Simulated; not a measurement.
The numbers below are computed, except where a source is named.
Np51+, configuration [Kr] 4d6.

Level of theory: Dirac Kohn-Sham, PBE, spin-unpolarised, spherical densities, point nucleus; open shells are shared between the two j in proportion to 2j + 1 (a radial shooting solver on a logarithmic mesh with Libxc functionals).

Energy parts (Ry):
| part | energy |
|---|---|
| total | -54027.8089 |
| kinetic | 67560.1558 |
| electron-nucleus | -131860.9700 |
| Hartree | 11035.8083 |
| exchange-correlation | -762.8030 |

Orbitals (lengths in bohr, moments of r in powers of bohr):
| orbital | occ. | eigenvalue (Ry) | <1/r> | small-component weight |
|---|---|---|---|---|
| 1s1/2 | 2 | -8932.666 | 125.5 | 1.31e-01 |
| 2s1/2 | 2 | -1829.871 | 31.80 | 3.09e-02 |
| 2p1/2 | 2 | -1771.475 | 31.66 | 3.10e-02 |
| 2p3/2 | 4 | -1474.225 | 23.08 | 2.61e-02 |
| 3s1/2 | 2 | -601.0291 | 11.67 | 1.08e-02 |
| 3p1/2 | 2 | -575.1689 | 11.55 | 1.08e-02 |
| 3p3/2 | 4 | -504.8896 | 9.288 | 9.38e-03 |
| 3d3/2 | 4 | -465.1986 | 9.165 | 9.21e-03 |
| 3d5/2 | 6 | -450.9529 | 8.717 | 8.87e-03 |
| 4s1/2 | 2 | -271.9622 | 5.444 | 4.65e-03 |
| 4p1/2 | 2 | -260.4148 | 5.352 | 4.56e-03 |
| 4p3/2 | 4 | -237.8173 | 4.576 | 4.10e-03 |
| 4d3/2 | 2.4 | -220.2502 | 4.451 | 3.93e-03 |
| 4d5/2 | 3.6 | -215.6867 | 4.295 | 3.82e-03 |

The highest occupied level is 4d5/2 at -2934.6 eV. Summed over all electrons, <r^2> = 1.909 bohr^2, which gives a Langevin (diamagnetic) susceptibility term of -1.51 x 10^-6 cm^3/mol. The density falls to 0.001 e/bohr^3 at r = 0.86 bohr.

Time and hardware: the run behind this took 0.13 s on one thread (processor not recorded).
